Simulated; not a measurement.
Coupled-cluster diagnostics for the cluster Be2O3.

Geometry of the singlet (PBE-D4/def2-TZVP):

```tsv
atom	x (Å)	y (Å)	z (Å)
Be1	-0.9980	-0.9389	0.4304
Be2	0.9934	0.9439	-0.4301
O3	-0.0112	0.0118	0.0000
O4	2.0121	1.8865	-0.8662
O5	-1.9963	-1.9033	0.8659
```

Correlated methods freeze 3 core orbitals. The geometry of the singlet was relaxed on an unsound state (an occupied level 0.64 eV above an empty one). Another isomer (singlet) lies 2.78 eV lower at PBE0-D4/def2-TZVP; other spin states weren't run for this one.

(1) Estimate the CCSD(T) correlation energy, the shares of MP2 and (T), T1 and the reference's ⟨S²⟩ for: charge 0, singlet, own geometry in def2-TZVPP; and the rough time on 4 threads of Arm Neoverse V1 on a shared host.

## Answers

(1) 
```tsv
state	basis	correlation (eV)	MP2 share (%)	(T) share (%)	T1	⟨S²⟩ (pure)	wall time	remarks
charge 0, singlet, own geometry	def2-TZVPP	-30.305	103.5	11.1	0.043	0.00 (0.00)	65 s	flagged by the program, large T1 (0.043), restricted SCF unstable
```
Customary marks for T1 are 0.02 (closed shells), 0.045 (open shells) and about 0.05 (3d metals). T1 exceeds 0.02 in 1 of 1 rows and 0.045 in 0; the higher it lies, the less the single-reference result can be trusted.
